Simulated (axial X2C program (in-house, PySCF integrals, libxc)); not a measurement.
# SiAt along the bond: PBE0, two-component

Computed with an in-house all-electron X2C program for linear molecules (integrals from PySCF). Two-component (2c) means X2C with spin–orbit coupling and atomic mean-field two-electron Coulomb and Gaunt terms. Basis: At dyall-cv3z [12s14p10d5f1g], Si dyall-v3z [8s7p2d1f] (cores contracted in-house); Gaussian nuclei, density fitting, unrestricted open shells. Masses: At 209.987 u, Si 27.977 u.

State: Ω = 1/2 (⟨Sz⟩ = -0.49, ⟨Lz⟩ = 0.99 at PBE0). Dipoles are positive if Si is the positive end.

```json
{"R (Å)": "2.228", "μ (D)": "-1.601", "HOMO (eV)": "-4.75", "LUMO (eV)": "-2.66"}
{"R (Å)": "2.330", "μ (D)": "-1.194", "HOMO (eV)": "-4.92", "LUMO (eV)": "-2.83"}
{"R (Å)": "2.407", "μ (D)": "-0.879", "HOMO (eV)": "-5.04", "LUMO (eV)": "-2.95"}
{"R (Å)": "2.484", "μ (D)": "-0.562", "HOMO (eV)": "-5.16", "LUMO (eV)": "-3.08"}
{"R (Å)": "2.561", "μ (D)": "-0.245", "HOMO (eV)": "-5.27", "LUMO (eV)": "-3.20"}
{"R (Å)": "2.651", "μ (D)": "0.118", "HOMO (eV)": "-5.40", "LUMO (eV)": "-3.33"}
{"R (Å)": "2.740", "μ (D)": "0.473", "HOMO (eV)": "-5.52", "LUMO (eV)": "-3.46"}
{"R (Å)": "2.856", "μ (D)": "0.910", "HOMO (eV)": "-5.67", "LUMO (eV)": "-3.62"}
{"R (Å)": "2.996", "μ (D)": "1.409", "HOMO (eV)": "-5.82", "LUMO (eV)": "-3.79"}
{"R (Å)": "3.201", "μ (D)": "2.047", "HOMO (eV)": "-6.01", "LUMO (eV)": "-4.02"}
```

(1) The minimum lies at 2.556 Å. What is the dipole moment there, and its slope?

Occupations by symmetry block were frozen at the best pattern of an incomplete PBE0 search. Density functionals use the spin component along the axis (collinear). The functionals have no current-density term, which raises determinants with orbital currents, atoms included. Other states lie close and PBE0, whose exact exchange favours high spin, may order them wrongly; the determinant shown need not be the ground state. The nearest other 2c determinant of the search, Ω = 3/2, lies 0.27 eV up at the distance of the search.

Answers

(1) At PBE0, 2c, with the sign and origin stated: μ = -0.27 D, dμ/dR = 4.10 D/Å.

The calculation behind this (2 atoms in its input) took 9.2 s on one thread (processor not recorded).
